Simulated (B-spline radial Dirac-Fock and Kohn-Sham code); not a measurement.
Widths and yields of inner-shell holes in Es⁺

System: the Es⁺ ion in the configuration [Rn] 5f11 6d1 (not the ground configuration).

Input file task.json (cfg lists n, l and occupation; rrms is the nuclear radius in fm):

```json
{"items": [{
  "Z": 99,
  "q": 1,
  "cfg": [[1, 0, 2], [2, 0, 2], [2, 1, 6], [3, 0, 2], [3, 1, 6], [3, 2, 10], [4, 0, 2], [4, 1, 6], [4, 2, 10], [4, 3, 14], [5, 0, 2], [5, 1, 6], [5, 2, 10], [5, 3, 11], [6, 0, 2], [6, 1, 6], [6, 2, 1]],
  "A": 252,
  "rrms": 5.8505,
  "do": ["binding", "quiet", "decay"],
  "holes": ["K", "L1", "L2", "L3", "M1", "M2", "M3", "M4", "M5", "N1", "N2", "N3", "N4", "N5", "N6", "N7"]
}]}
```

Command: `python xray_run.py task.json out`

Model: independent-particle radiative and Coulomb Auger rates from relativistic LDA hole-state orbitals, with Dirac-Fock energies. Program: an atomic code on a B-spline grid.

Partial widths are in eV. Coster-Kronig decay leaves a hole in the same principal shell; its rates are the weakest part of the model, often 1.5 to 2.5 times too large and more for N holes. Holes without an open Auger channel, or with an unreliable SCF state, are not listed.

```
hole  radiative  Auger  Coster-Kronig  total  fluorescence yield  lifetime (fs)
   K        122   2.36              0    124               0.981        0.00531
  L1       3.59   2.35           11.4   17.3               0.207         0.0380
  L2       6.11   3.15           2.70   12.0               0.511         0.0550
  L3       5.04   4.98              0   10.0               0.503         0.0657
  M1      0.183   1.83           18.4   20.4             0.00900         0.0323
  M2      0.193   1.92           13.7   15.8              0.0122         0.0416
  M3      0.218   2.86           8.87   11.9              0.0182         0.0551
  M4      0.299   3.96          0.438   4.70              0.0636          0.140
  M5      0.273   4.27              0   4.55              0.0601          0.145
  N1     0.0123  0.580           15.1   15.7            0.000782         0.0419
  N2     0.0147  0.623           11.8   12.4             0.00119         0.0530
  N3    0.00997  0.718           8.90   9.63             0.00103         0.0683
  N4    0.00696  0.862           5.29   6.16             0.00113          0.107
  N5    0.00537  0.985           5.71   6.70            0.000801         0.0982
```

Values without a named source are computed, but for edge energies of neutral atoms, which are taken from tables.
